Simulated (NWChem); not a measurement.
```tsv
	SMILES	formula	geometry optimised at
A	[O](C)[Au]<-[NH3]	CH6AuNO	PBE-D3(BJ)/def2-SVP
B	[SiH3][Zn][SeH]	ZnSiH4Se	B3LYP/6-31G* (spherical d)
C	C[SiH](C)F	C2H7FSi	PBE0/def2-SVP
D	[NH2][Cr](=[O])(=[O])[SH]	CrNH3SO2	PBE0/def2-SVP
```

**Question.** Rank by dipole moment, lowest first, as NWChem gives it at M06-L/def2-SVP; def2 core potentials past Kr. Flexible species stand in one conformer each, which need not be the lowest.

**Answer.** B (0.96 D), C (1.93 D), D (3.85 D), A (7.47 D)
